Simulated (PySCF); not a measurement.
C₂H₈GaNSi.
SMILES: `C[SiH2]C#[N+][GaH3-]`

Level of theory: PBE0-D3(BJ)/def2-SVP geometry optimisation, gas phase (PySCF 2.14.0).

Masses are those of the commonest isotopes; rigid-rotor values at the optimised geometry. 

What are A, B and C (cm⁻¹)?

Ia = 49.71, Ib = 844.90, Ic = 877.94 u·Å²; 505379 MHz·u·Å²/I gives 10167, 598.2 and 575.6 MHz, that is A = 0.33913, B = 0.01995, C = 0.01920 cm⁻¹.

Classify the top.

A near-prolate asymmetric top: κ = (2 × 598.2 − 10167 − 575.6)/(10167 − 575.6) = -1.00.

What does the inertial defect say?

Not planar: Δ = Ic − Ia − Ib = -16.67 u·Å². For a rigid frame Δ = −2 Σ m c², so Σ m c² = 8.33 u·Å² lies off the ab plane, practically all of it from hydrogen. The atom farthest from that plane is 1.44 Å away.

Give the coordinates in the principal-axis frame, origin at the centre of mass.

The sense of each axis is arbitrary; atoms in the order of the calculation.
```tsv
atom	mass (u)	a (Å)	b (Å)	c (Å)
C1	12.000	3.702	1.174	0.000
Si2	27.977	2.958	-0.534	-0.003
C3	12.000	1.086	-0.342	0.004
N4	14.003	-0.059	-0.194	0.013
Ga5	68.926	-2.182	0.079	-0.002
H6	1.008	4.800	1.102	-0.001
H7	1.008	3.388	1.736	-0.892
H8	1.008	3.391	1.733	0.895
H9	1.008	3.265	-1.328	1.216
H10	1.008	3.255	-1.316	-1.233
H11	1.008	-2.591	-1.435	0.180
H12	1.008	-2.294	0.719	-1.441
H13	1.008	-2.281	1.038	1.249
```

Where do the levels up to J = 2 lie, in MHz?

Above 0(0,0):
J = 1: 1(0,1) 1174, 1(1,1) 10742, 1(1,0) 10765
J = 2: 2(0,2) 3521, 2(1,2) 13067, 2(1,1) 13135, 2(2,1) 41841, 2(2,0) 41841
The levels of one J sum to (2J + 1)J(J + 1)(A + B + C)/3.

Which types of transition are allowed, and where do some lines up to J = 4 fall?

The dipole components are |μa| = 7.89 D, |μb| = 0.06 D, |μc| = 0.00 D. Intensities carry the squares of the components, which stand as 1.00 : 0.00 : 0.00 (a : b : c). Some of the stronger lines:

```csv
type,branch,"J(Ka,Kc)",MHz,lower level (cm⁻¹)
a,R,"1(0,1) ← 0(0,0)",1174,0.000
a,R,"2(1,2) ← 1(1,1)",2325,0.358
a,R,"2(0,2) ← 1(0,1)",2348,0.039
a,R,"2(1,1) ← 1(1,0)",2370,0.359
a,R,"3(1,3) ← 2(1,2)",3488,0.436
a,R,"3(0,3) ← 2(0,2)",3521,0.117
a,R,"3(2,2) ← 2(2,1)",3521,1.396
a,R,"3(2,1) ← 2(2,0)",3522,1.396
a,R,"3(1,2) ← 2(1,1)",3555,0.438
a,R,"4(1,4) ← 3(1,3)",4650,0.552
a,R,"4(0,4) ← 3(0,3)",4695,0.235
a,R,"4(2,3) ← 3(2,2)",4695,1.513
a,R,"4(3,2) ← 3(3,1)",4695,3.111
a,R,"4(3,1) ← 3(3,0)",4695,3.111
a,R,"4(2,2) ← 3(2,1)",4696,1.513
a,R,"4(1,3) ← 3(1,2)",4740,0.557
```

No frequency check. Zero-point vibration and centrifugal distortion are left out. A rigid rotor knows nothing of internal rotation, which can split or shift real lines. Quadrupole hyperfine structure (14N, 69Ga) is left out.

On one thread, Arm Neoverse V1 (aarch64), shared host, this took 68 s wall and 0.53 GiB of memory at its peak. That covers the optimisation of the geometry.
